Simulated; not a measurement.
Lr IV, 100 electrons, occupied as [Rn] 5f13 7d1 (not the ground configuration).

Calculated with a radial shooting solver on a logarithmic mesh with Libxc functionals: scalar-relativistic Kohn-Sham, SCAN, spin-polarised, spherical densities, finite nucleus; open shells are filled with parallel spins first (spin-orbit coupling, left out, can overturn this in heavy ions); meta-GGA in the generalised Kohn-Sham scheme; Fermi nuclear charge, rms radius 5.95 fm (estimated from 0.836 A^(1/3) + 0.57 fm).

Energy parts (hartree):
| part | energy |
|---|---|
| total | -37494.8848 |
| kinetic | 46613.6096 |
| electron-nucleus | -97103.9264 |
| Hartree | 13577.4434 |
| exchange-correlation | -582.0114 |

Orbitals (lengths in bohr, moments of r in powers of bohr):
| orbital | occ. | eigenvalue (hartree) | <1/r> |
|---|---|---|---|
| 1s up | 1 | -5657.196 | 153.0 |
| 1s down | 1 | -5657.196 | 153.0 |
| 2s up | 1 | -1109.600 | 36.18 |
| 2s down | 1 | -1109.599 | 36.18 |
| 2p up | 3 | -878.9626 | 28.00 |
| 2p down | 3 | -878.9620 | 28.00 |
| 3s up | 1 | -291.5948 | 13.15 |
| 3s down | 1 | -291.5895 | 13.15 |
| 3p up | 3 | -228.9795 | 10.90 |
| 3p down | 3 | -228.9731 | 10.90 |
| 3d up | 5 | -183.8303 | 9.948 |
| 3d down | 5 | -183.8243 | 9.948 |
| 4s up | 1 | -80.35129 | 5.758 |
| 4s down | 1 | -80.34669 | 5.758 |
| 4p up | 3 | -59.95686 | 4.895 |
| 4p down | 3 | -59.95304 | 4.894 |
| 4d up | 5 | -42.66660 | 4.404 |
| 4d down | 5 | -42.66185 | 4.404 |
| 4f up | 7 | -25.57552 | 4.059 |
| 4f down | 7 | -25.56781 | 4.059 |
| 5s up | 1 | -19.91682 | 2.673 |
| 5s down | 1 | -19.89041 | 2.675 |
| 5p up | 3 | -13.34360 | 2.259 |
| 5p down | 3 | -13.30995 | 2.261 |
| 5d up | 5 | -7.31218 | 1.911 |
| 5d down | 5 | -7.27716 | 1.911 |
| 5f up | 7 | -1.81186 | 1.386 |
| 5f down | 6 | -1.78342 | 1.382 |
| 6s up | 1 | -3.91508 | 1.144 |
| 6s down | 1 | -3.89777 | 1.142 |
| 6p up | 3 | -2.37503 | 0.8860 |
| 6p down | 3 | -2.36216 | 0.8844 |
| 7d up | 1 | -0.49317 | 0.2613 |

The highest occupied level is 7d up at -13.420 eV. The spin density at the nucleus is -15.03 e/bohr^3 (1s -0.02, 2s -1.92, 3s -7.57, 4s 8.91, 5s -38.35, 6s 23.92). The density falls to 0.001 e/bohr^3 at r = 4.88 bohr. Summed over all electrons, <r^2> = 69.05 bohr^2, which gives a Langevin (diamagnetic) susceptibility term of -54.7 x 10^-6 cm^3/mol. The electron density at the nucleus is 1.781e+07 e/bohr^3 (large components only). Spin moment in Bohr magnetons: 2.

Time and hardware: the run behind this took 0.35 s of wall time on one thread (processor not recorded).
